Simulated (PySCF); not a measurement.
Two-component Hartree-Fock for Rf(77+) (rutherfordium, charge +77)

Start: [Ar] 3d9; 3d3/2 filled at m_j = -3/2, -1/2, +1/2, +3/2; 3d5/2 filled at m_j = -3/2, -1/2, +1/2, +3/2, +5/2. Calculated with PySCF 2.14 in an uncontracted even-tempered set (15 s from 31 bohr⁻², ratio 2.8; 13 p from 40 bohr⁻², ratio 2.8; 8 d from 40 bohr⁻², ratio 2.8; 3 f from 140 bohr⁻², ratio 3): generalised Hartree-Fock with the X2C-1e Hamiltonian and a Gaussian nucleus; one run each with spin-orbit coupling (SO) switched off, then screened by Boettger's factors.

| spinor shell | electrons | ε, spin-free (eV) | ε, screened SO (eV) | weight of nominal j (screened SO) | rms radius, screened SO (bohr) |
| --- | --- | --- | --- | --- | --- |
| 1s1/2 | 2 | -163777.8 | -163605.7 | 1.000 | 0.0125 |
| 2s1/2 | 2 | -36902.0 | -36848.1 | 1.000 | 0.0507 |
| 2p1/2 | 2 | -30403.6 | -35892.3 | 1.000 | 0.0418 |
| 2p3/2 | 4 | -30403.6 | -28664.6 | 1.000 | 0.0530 |
| 3s1/2 | 2 | -13574.0 | -13558.7 | 1.000 | 0.128 |
| 3p1/2 | 2 | -11759.2 | -13145.4 | 1.000 | 0.120 |
| 3p3/2 | 4 | -11759.2 | -11302.0 | 1.000 | 0.141 |
| 3d3/2 | 4 | -10519.9 | -10727.9 | 1.000 | 0.120 |
| 3d5/2 | 5 | -10519.9 | -10377.8 | 1.000 | 0.125 |

| quantity | spin-free | screened SO |
| --- | --- | --- |
| E (hartree) | -32277.21972 | -32478.40111 |
| M_J | 5/2 | 5/2 |
| ⟨J²⟩ | 8.750 | 8.750 |
| ⟨L²⟩ | 6.000 | 6.312 |
| ⟨S²⟩ | 0.750 | 1.063 |

Each row is a mean over spinors that exchange with the open shell spreads, by up to 39.991 eV (3p3/2).

Breit and QED terms are absent; they matter most for the inner s and p1/2 levels.

Densities and radii are taken from the X2C orbitals without a picture-change correction, which distorts them close to the nucleus.

Without spin-orbit coupling the j labels of p, d and f shells carry no meaning; the spin-free column gives the mean over the occupied spinors of each nl shell.
